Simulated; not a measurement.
Reactions of C₇H₁₂, SMILES `CCC#CCCC`.

Gas-phase electronic energies from the program, PBE0-D4/def2-TZVP geometries. CCSD(T)/CBS is the MP2 limit (def2-TZVPP, def2-QZVPP) plus CCSD(T) − MP2 in def2-TZVPP, frozen cores. This one scheme is used for every species. Functionals use def2-TZVPP. Triplets are unrestricted, without spin–orbit coupling. Each species was taken in one conformer, which may not be the lowest.

```tsv
reaction	MP2/CBS(def2) (kJ/mol)	r2SCAN-D4 (kJ/mol)
`CCC#CCCC` + `CCCCC(C)C` → `CCCC(C)C(C)C` + `CC#CCCC`	-1	2
`CCC#CCCC` + H₂ → `CC#CCCC` + CH₄	-65	-71
`CCC#CCCC` + H₂ → `CCC#CCC` + CH₄	-62	-68
`CCC#CCCC` + H₂S → `CCS` + `C#CCCC`	29	30
`CCC#CCCC` + silanol → `CCCO[SiH3]` + `C#CCC`	70	61
`CCC#CCCC` → `CC#CCCC` + `[CH2]` (triplet)	448	410
`CCC#CCCC` → `CCC#CCC` + `[CH2]` (triplet)	451	413
`CCC#CCCC` → `C=C1CCCCC1`	-121	-129
`CCC#CCCC` → `CC#CCCCC`	-1	-2
`CCC#CCCC` + `BC` → `CBC#CCC` + propane	-83	-94
```

Give the CCSD(T)/CBS values in the same order. (Estimate.)

The program gave: 1, -68, -66, 27, 61, 435, 438, -125, -1, -84 kJ/mol.

Largest T1 diagnostic: 0.012, for `CBC#CCC`.

Wall times of runs on species here: PBE0-D4/def2-TZVP vibrational analysis (12 runs), 0.15 s to 3.6 min each. They ran on 2 to 4 threads of various AMD EPYC, Arm Neoverse and Intel Xeon processors (where recorded), plus one NVIDIA H100 GPU for 2 of the runs. Some shared hosts and GPUs; development build.
